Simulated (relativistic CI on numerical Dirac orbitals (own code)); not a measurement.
Radial Dirac CI calculation of Md⁴⁺: levels, rates and radial parameters.

Command:

```sh
python run_levels.py task.json out
```

Input:

```
atom Md  Z=101  charge=4  electrons=97
nucleus A=258  rms_radius_fm=5.8921
hamiltonian dirac-coulomb  breit=on  qed=on  c_scale=1
orbitals kli  potential=per-configuration
slater_scale 0.85
correlation p86
mixing on
configurations
  [Rn] 5f11
  [Rn] 5f10 6d
  [Xe] 4f14 5d10 5f13 6s2 6p4
  [Rn] 5f10 7s
  [Xe] 4f14 5d10 5f12 6s2 6p5
  [Rn] 5f10 5g
  [Rn] 5f10 7p
  [Rn] 5f10 8s
  [Rn] 5f10 6f
  [Rn] 5f10 8p
  [Rn] 5f9 7s2
  [Xe] 4f14 5d10 5f13 6p6
  [Xe] 4f14 5d10 5f13 6s 6p5
  [Xe] 4f14 5d10 5f12 6s 6p6
end
```

Hardware: one thread of Neoverse-V2, on a shared host. Rates were computed among at most 200 levels.

**Question.** How large is the problem, and how long does it take?

**Answer.** 5831 determinants at the lowest M give 5831 levels; 138 SCF iterations in all; about 5.8 s of CPU and 0.24 GiB at the peak.
